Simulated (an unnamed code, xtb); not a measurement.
PBE against CCSD(T) for GaH3, multiplicity 1. Each level is taken at its own relaxed geometries (xtb for GFN1-xTB, GFN2-xTB; the unnamed code for the rest; where no basis is named, def2-TZVP; correlated levels with the program's default frozen cores; DFT functionals carry a dispersion term only where D3 is named).

The structure compared is the lowest at CCSD(T) among those that both levels reach and that pass the checks made (modes over 15 cm⁻¹, clear bonding, no singlet with degenerate open orbitals and, where defined, T1 under 0.022 for singlets or 0.03 for open shells and <S²> within 0.1 of the pure value). Its geometry at CCSD(T):

```xyz
4

Ga     0.0000    -0.0001     0.0001
H      0.3697    -0.4635     1.4494
H     -0.1020     1.5269    -0.3315
H     -0.2678    -1.0633    -1.1179
```
Charge 0, spin multiplicity 1.

```json
[
 {"quantity": "mean Ga–H bond (Å)", "GFN1-xTB": "1.547", "GFN2-xTB": "1.567", "PBE": "1.577", "r2SCAN": "1.561", "MP2/6-31G*": "1.574", "MP2": "1.556", "CCSD(T)": "1.566", "PBE − CCSD(T)": "+0.011"},
 {"quantity": "highest mode (cm⁻¹)", "GFN1-xTB": "1980", "GFN2-xTB": "1677", "PBE": "1923", "r2SCAN": "1988", "MP2/6-31G*": "1989", "MP2": "2050", "CCSD(T)": "1999", "PBE − CCSD(T)": "-76"},
 {"quantity": "harmonic zero-point energy (kcal/mol)", "GFN1-xTB": "11.50", "GFN2-xTB": "9.70", "PBE": "11.33", "r2SCAN": "11.74", "MP2/6-31G*": "11.80", "MP2": "12.11", "CCSD(T)": "11.81", "PBE − CCSD(T)": "-0.48"}
]
```

The ab initio and DFT runs are restricted. Only some starts were tried; other isomers or loose complexes may lie lower. Modes are matched by rank, not by symmetry. 

CCSD(T) is a level with limits of its own, so these are differences from it and not errors. Atoms up to krypton are treated without relativity. Differences are taken before rounding.
Bonds are judged by distance (1.2 times the sum of covalent radii, 1.32 for bridging hydrogen, 1.5 where pieces are held stiffly; atoms across a flat four-ring of two O, N, S or halogen bridges, and doubly bridged s-block atoms, are not joined).
